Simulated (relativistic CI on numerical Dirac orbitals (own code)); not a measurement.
**What each ingredient does to the levels of Rf⁶⁺**

Base calculation: Dirac-Coulomb-Breit CI, KLI orbitals optimised for each configuration, model QED, unscaled Slater integrals.

Configuration list (outside the closed core [Xe] 4f14): 5d¹⁰5f¹²6s²6p⁶, 5d¹⁰5f¹³6s²6p⁵, 5d¹⁰5f¹²6s²6p⁵6d, 5d¹⁰5f¹¹6s²6p⁶6d, 5d¹⁰5f¹¹6s²6p⁶7s, 5d¹⁰5f¹¹6s²6p⁶5g, 5d¹⁰5f¹²6s²6p⁵7s, 5d¹⁰5f¹¹6s²6p⁶7p, 5d¹⁰5f¹²6s6p⁶6d, 5d¹⁰5f¹²6s²6p⁵6g, 5d¹⁰5f¹³6s6p⁶, 5d¹⁰5f¹¹6s²6p⁶7d, 5d¹⁰5f¹¹6s²6p⁶8s, 5d¹⁰5f¹²6s6p⁶6f, 5d¹⁰5f¹¹6s²6p⁶8p, 5d¹⁰5f¹²6s²6p⁵7d, 5d¹⁰5f¹¹6s²6p⁶9s, 5d⁹5f¹³6s²6p⁶, 5d¹⁰5f¹³6p⁶6d, 5d¹⁰5f¹⁴6p⁶, 5d¹⁰5f¹⁴6p⁵6d, 5d¹⁰5f¹⁴6p⁵7s. Double excitations out of closed p, d and f shells are left out; levels of such configurations are missing from the list, as are those of other unlisted configurations, and high levels can miss mixing partners.

The lowest level and the first level of each name with at least 55 % of one term (blank where a level has no safe partner in the second run):

```tsv
Level	Base (cm⁻¹)	Shift (cm⁻¹)
5d¹⁰5f¹²6s²6p⁶ ³H6	0.0	0.0
5d¹⁰5f¹²6s²6p⁶ ³F4	4086.3	+1008.9
5d¹⁰5f¹²6s²6p⁶ ³H5	22381.2	-5.6
5d¹⁰5f¹²6s²6p⁶ ³F3	28469.2	+722.6
5d¹⁰5f¹²6s²6p⁶ ³P0	43985.6	+764.6
5d¹⁰5f¹²6s²6p⁶ ³H4	48741.9	
5d¹⁰5f¹²6s²6p⁶ ¹I6	49333.8	+386.0
5d¹⁰5f¹²6s²6p⁶ ³P1	53347.7	+659.1
5d¹⁰5f¹³6s²6p⁵ ³F4	68670.9	-148.3
5d¹⁰5f¹³6s²6p⁵ ³G5	70132.8	+404.7
5d¹⁰5f¹³6s²6p⁵ ³F3	88926.2	+237.6
5d¹⁰5f¹³6s²6p⁵ ³F2	95997.5	+176.3
5d¹⁰5f¹³6s²6p⁵ ³D1	103446.9	+545.4
5d¹⁰5f¹²6s²6p⁶ ¹S0	103950.6	+939.3
5d¹⁰5f¹¹6s²6p⁶6d ⁵G°6	213186.2	+1505.9
5d¹⁰5f¹¹6s²6p⁶6d ⁵H°7	216133.4	+1546.6
5d¹⁰5f¹¹6s²6p⁶6d ⁵L°10	233535.5	-221.8
5d¹⁰5f¹¹6s²6p⁶6d ⁵K°9	235590.8	+1322.7
5d¹⁰5f¹¹6s²6p⁶6d ³G°5	241655.3	+2187.6
```

At this charge configurations can still be misplaced by up to about 7 % of their energy. Terms inside the open d or f shell come out 10 to 20 % too wide with unscaled integrals. Levels and lines within the n = 5 or 6 shells can be off by up to 10 % or somewhat more, and those that change n by about 2 %, since core polarisation is missing. Levels that differ in their count of f electrons can be misplaced by several ten thousand cm⁻¹, since the correlation energy of f electrons is missing or only estimated; rates across such gaps can be off by orders of magnitude.

Task: One thing was changed in a second run, which moved the levels as shown. Which?
A. configuration mixing switched off
B. P86 correlation estimate
C. Breit term removed
D. only the first 3 configurations
E. QED terms removed

Result: A. Configuration mixing switched off. Without mixing, levels that were pushed by configurations of the same parity and J return to their single-configuration places.

LS names give the leading component of a level, which can be under half, so a name can repeat, a term be missing and a line seem to break the LS rules.

Run times: of two timed runs behind this, the shorter needed 7.4 s of wall time and the longer 7.7 s, on one thread of Arm Neoverse V1. The hosts were shared with other jobs.
